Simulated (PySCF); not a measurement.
HfCpBr3, C₅H₅Br₃Hf (singlet state).
Geometry (PBE0-D3(BJ)/def2-SVP, Å), atoms numbered from 1 in this order:
```xyz
14
C5H5Br3Hf angstrom
Hf     0.0822    0.0001   -1.3303
C     -1.2503   -0.0904    0.7665
C     -0.5041    1.1133    0.8253
C      0.8672    0.7727    0.9056
C      0.9688   -0.6430    0.9110
C     -0.3390   -1.1755    0.8293
H     -2.3333   -0.1696    0.6705
H     -0.9129    2.1216    0.7881
H      1.7021    1.4724    0.9367
H      1.8947   -1.2158    0.9492
H     -0.6012   -2.2319    0.7962
Br     2.4369    0.0019   -2.1755
Br    -1.0149    1.9663   -2.4153
Br    -1.0155   -1.9661   -2.4141
```

Theory: TDDFT PBE0/def2-SVPD, vertical, gas phase, core orbitals frozen in the response, def2 core potentials past Kr (PySCF). Spin–orbit coupling is left out.

Kohn–Sham orbitals with the atoms that hold most of them (Löwdin shares over 4%, at most four atoms):

```csv
orbital,ε (eV),atoms
HOMO-3,-8.90,"Br13 30%, Br14 18%, Br12 16%, Hf1 9%"
HOMO-2,-8.24,"Br13 33%, Br14 33%, Br12 32%"
HOMO-1,-7.85,"Br12 32%, Br14 15%, C2 14%, C4 11%"
HOMO,-7.83,"Br13 30%, Br14 19%, C3 13%, C6 12%"
LUMO,-2.06,"Hf1 53%, Br14 12%, Br13 9%, C2 7%"
LUMO+1,-2.05,"Hf1 53%, Br12 13%, Br13 8%, C4 6%"
LUMO+2,-1.59,"Hf1 65%, Br13 9%, Br14 9%, Br12 9%"
```

Problem. How does S1 compare with the orbital gap of 5.77 eV?

Solution. S1 is at 4.46 eV (f = 0.0003), 1.30 eV below the gap, made of HOMO→LUMO/LUMO+1 (≥59%), HOMO-1→LUMO/LUMO+1 (≥33%). 

For S1 the Löwdin share of hafnium is at most 12% in HOMO and 53% in LUMO (ligand-to-metal charge transfer by this measure).

Next come S2 at 4.55 eV (f 0.0096), HOMO→LUMO/LUMO+1 (≥63%), HOMO-1→LUMO/LUMO+1 (≥32%); S3 at 4.61 eV (f 0.015), HOMO-1→LUMO/LUMO+1 (≥58%), HOMO→LUMO/LUMO+1 (≥33%); S4 at 4.63 eV (f 0.015), HOMO-1→LUMO/LUMO+1 (≥54%), HOMO→LUMO/LUMO+1 (≥37%); S5 at 4.93 eV (f 0.0022), HOMO→LUMO+2 (69%), HOMO-2→LUMO/LUMO+1 (≥26%).

Orbitals of the list HOMO-3 to LUMO+2 that lie within 0.01 eV of each other are written together with a slash and their weights summed (≥ marks a lower bound); for degenerate orbitals outside that list single weights are arbitrary.

Löwdin shares depend on the basis, the more so with diffuse functions.

The TDDFT PBE0/def2-SVPD run behind this (14 atoms in its input) took 11 min on one thread of Intel Xeon 6975P-C, with a peak memory of 1.6 GiB. The host was shared with other jobs, which can slow a run.
